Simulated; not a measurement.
Q: These are the eigenvalues of the occupied orbitals of an atom or ion with whole-number occupations (hartree). Calculated with a radial shooting solver on a logarithmic mesh with Libxc functionals: scalar-relativistic Kohn-Sham, r2SCAN, spin-polarised, spherical densities, finite nucleus; meta-GGA in the generalised Kohn-Sham scheme; Fermi nuclear charge, rms radius of each element as measured or else 0.836 A^(1/3) + 0.57 fm.

1s up: -5516.731
1s down: -5516.730
2s up: -1076.967
2s down: -1076.966
2p up: -857.3477
2p down: -857.3474
3s up: -281.7114
3s down: -281.7027
3p up: -221.9792
3p down: -221.9698
3d up: -178.1440
3d down: -178.1368
4s up: -76.73315
4s down: -76.72877
4p up: -57.26288
4p down: -57.26010
4d up: -40.47172
4d down: -40.46812
4f up: -23.73943
4f down: -23.73200
5s up: -18.39993
5s down: -18.37777
5p up: -12.16324
5p down: -12.13326
5d up: -6.34612
5d down: -6.31116
6s up: -3.18340
6s down: -3.15926
6p up: -1.71540
6p down: -1.69774
5f up: -1.03472
5f down: -1.00112
7s up: -0.68043

Which element is it, and in what charge state? The configuration may be excited. Open shells, if any, are filled with parallel spins first.

A: Z = 102, nobelium, charge +2: No2+ in [Rn] 5f13 7s1. The list shows which subshells hold electrons but not how many an open one holds; the 1s level, -5516.7 hartree, gives Z - s = 105.0 by -(Z - s)^2/2, which with screening and relativity narrows Z to a few neighbours, and the depths of the outer levels then fix element, charge and occupations together.

Run time: the calculation behind this took 0.33 s of wall time on one thread (processor not recorded).
